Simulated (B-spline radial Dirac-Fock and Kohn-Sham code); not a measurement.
**The free rutherfordium atom: differential elastic cross section for positrons at 70.5 keV**

Method: relativistic (Dirac) partial waves in the static field of the Dirac-Fock atom, without polarisation or absorption potentials. Computed with a radial finite-basis atomic code.

The run's input, task.json:

```json
{"items": [{
  "Z": 104,
  "q": 0,
  "cfg": [[1, 0, 2], [2, 0, 2], [2, 1, 6], [3, 0, 2], [3, 1, 6], [3, 2, 10], [4, 0, 2], [4, 1, 6], [4, 2, 10], [4, 3, 14], [5, 0, 2], [5, 1, 6], [5, 2, 10], [5, 3, 14], [6, 0, 2], [6, 1, 6], [6, 2, 2], [7, 0, 2]],
  "A": 267,
  "rrms": 5.9532,
  "do": "elastic",
  "energies": [[70500.0, 1]],
  "theta": [5, 10, 15, 20, 25, 30, 35, 40, 45, 50, 55, 60, 65, 70, 75, 80, 85, 90, 95, 100, 105, 110, 115, 120, 125, 130, 135, 140, 145, 150, 155, 160, 165, 170, 175]
}]}
```

Launch: `python xray2_run.py task.json out`

```tsv
θ (°)	dσ/dΩ (a₀²/sr)	Sherman function
5	4.94	0.000
10	0.540	0.001
15	0.140	0.001
20	0.0537	0.002
25	0.0247	0.003
30	0.0129	0.004
35	0.00744	0.005
40	0.00462	0.006
45	0.00305	0.006
50	0.00210	0.007
55	0.00150	0.008
60	0.00111	0.009
65	0.000839	0.009
70	0.000651	0.010
75	0.000516	0.010
80	0.000417	0.011
85	0.000342	0.011
90	0.000286	0.011
95	0.000242	0.011
100	0.000208	0.011
105	0.000181	0.011
110	0.000159	0.011
115	0.000142	0.011
120	0.000127	0.010
125	0.000116	0.010
130	0.000106	0.009
135	9.81e-05	0.008
140	9.16e-05	0.008
145	8.63e-05	0.007
150	8.20e-05	0.006
155	7.85e-05	0.005
160	7.58e-05	0.004
165	7.38e-05	0.003
170	7.24e-05	0.002
175	7.15e-05	0.001
```

The total elastic cross section is 1.29 a₀², the first transport cross section 0.00855 a₀² and the second, weighted with (3/2) sin²θ, 0.0205 a₀². The mean deflection is ⟨1 − cos θ⟩ = 0.00663, and 0.070 % of the collisions scatter beyond 90°.

Phase shifts modulo π (rad) for κ = −1 to −5: -1.163, -0.253, 0.309, 0.700, 0.994.
